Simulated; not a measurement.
Results of a calculation; reference values are marked as such.
Fl, 114 electrons, occupied as [Rn] 5f14 6d10 7s2 7p2 (a chosen configuration; the ground configuration is not known).

Code: a radial shooting solver on a logarithmic mesh with Libxc functionals. Model: Dirac Kohn-Sham, PBE, spin-unpolarised, spherical densities, finite nucleus; open shells fill j = l - 1/2 first; Fermi nuclear charge, rms radius 6.1 fm (estimated from 0.836 A^(1/3) + 0.57 fm).

Energy parts (hartree):
| part | energy |
|---|---|
| total | -49746.2358 |
| kinetic | 72518.4703 |
| electron-nucleus | -139159.9411 |
| Hartree | 17624.9127 |
| exchange-correlation | -729.6777 |

Orbitals (lengths in bohr, moments of r in powers of bohr; <r^-3> diverges for s and p1/2; r(max) is where P^2 peaks):
orbital  occ.  eigenvalue (hartree)       <r>       <r^4>    r(max)  <r^-3>  small-component weight
1s1/2       2             -7383.571  0.009488   5.567e-08  0.005021       -                2.15e-01
2s1/2       2             -1513.395   0.03887   6.574e-06   0.03342       -                5.35e-02
2p1/2       2             -1478.439   0.02992   3.359e-06   0.02144       -                5.44e-02
2p3/2       4             -1036.961   0.04369  0.00001081   0.03385   79450                4.04e-02
3s1/2       2             -407.1045    0.1034   0.0002384   0.09661       -                1.88e-02
3p1/2       2             -389.1646   0.09524   0.0001901   0.08752       -                1.90e-02
3p3/2       4             -282.1097    0.1198   0.0004403    0.1115   21790                1.48e-02
3d3/2       4             -253.2047    0.1020   0.0002636   0.08411    3954                1.47e-02
3d5/2       6             -235.3505    0.1085   0.0003246   0.08990    2586                1.39e-02
4s1/2       2             -117.2509    0.2219    0.004468    0.2142       -                7.37e-03
4p1/2       2             -108.2772    0.2170    0.004262    0.2081       -                7.32e-03
4p3/2       4             -77.60356    0.2615    0.008739    0.2518    6446                5.71e-03
4d3/2       4             -63.48909    0.2527    0.008216    0.2377    1148                5.48e-03
4d5/2       6             -58.63647    0.2643    0.009728    0.2488   722.6                5.15e-03
4f5/2       6             -40.13985    0.2434    0.007841    0.2028   197.8                4.80e-03
4f7/2       8             -38.70394    0.2488    0.008479    0.2075   178.4                4.66e-03
5s1/2       2             -30.89254    0.4379     0.06396    0.4259       -                2.82e-03
5p1/2       2             -26.81513    0.4437     0.06903    0.4287       -                2.72e-03
5p3/2       4             -17.92762    0.5302      0.1398    0.5100    1861                2.06e-03
5d3/2       4             -11.94834    0.5584      0.1818    0.5255   301.5                1.82e-03
5d5/2       6             -10.70617    0.5836      0.2169    0.5480   185.6                1.69e-03
5f5/2       6              -3.61531    0.6666      0.4348    0.5840   38.57                1.26e-03
5f7/2       8              -3.34448    0.6824      0.4794    0.5960   34.18                1.21e-03
6s1/2       2              -5.80421    0.8862       1.067    0.8380       -                8.64e-04
6p1/2       2              -4.29264    0.9400       1.390    0.8756       -                7.69e-04
6p3/2       4              -2.36242     1.168       3.378     1.067   376.7                5.08e-04
6d3/2       4              -0.62641     1.497       11.12     1.258   39.85                3.08e-04
6d5/2       6              -0.46990     1.618       15.89     1.335   22.55                2.64e-04
7s1/2       2              -0.48465     2.213       47.71     1.907       -                1.38e-04
7p1/2       2              -0.18080     2.821       151.2     2.250       -                8.13e-05
7p3/2       0              -0.05164     4.419        1052     3.280   17.39                2.91e-05

The highest occupied level is 7p1/2 at -4.920 eV. The density falls to 0.001 e/bohr^3 at r = 4.46 bohr. Summed over all electrons, <r^2> = 83.73 bohr^2, which gives a Langevin (diamagnetic) susceptibility term of -66.3 x 10^-6 cm^3/mol.

Cost: the calculation behind this took 0.24 s (wall time) on one thread (processor not recorded).
